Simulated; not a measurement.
Calculated with a radial shooting solver on a logarithmic mesh with Libxc functionals: scalar-relativistic Kohn-Sham, PBE, spin-polarised, spherical densities, point nucleus; open shells are filled with parallel spins first (spin-orbit coupling, left out, can overturn this in heavy ions). Each species is in its NIST ground configuration. Rank U2+, Pa2+, Np2+, Es2+, Md2+, No2+, Fm2+, Pu2+, Th2+, Am2+, Bk2+, Lr2+, Cm2+, Cf2+, Ac2+ by mean radius of the outermost orbital (bohr), largest first.

Answer. Ac2+ 3.69, Lr2+ 2.98, Th2+ 2.85, Pa2+ 2.78, U2+ 1.85, Np2+ 1.82, Pu2+ 1.78, Am2+ 1.76, Cm2+ 1.72, Bk2+ 1.69, Cf2+ 1.66, Es2+ 1.63, Fm2+ 1.60, Md2+ 1.58, No2+ 1.55.

Run times: 30 timed runs behind this took 0.36 to 0.44 s of wall time each (median 0.4 s), on one thread (processor not recorded).
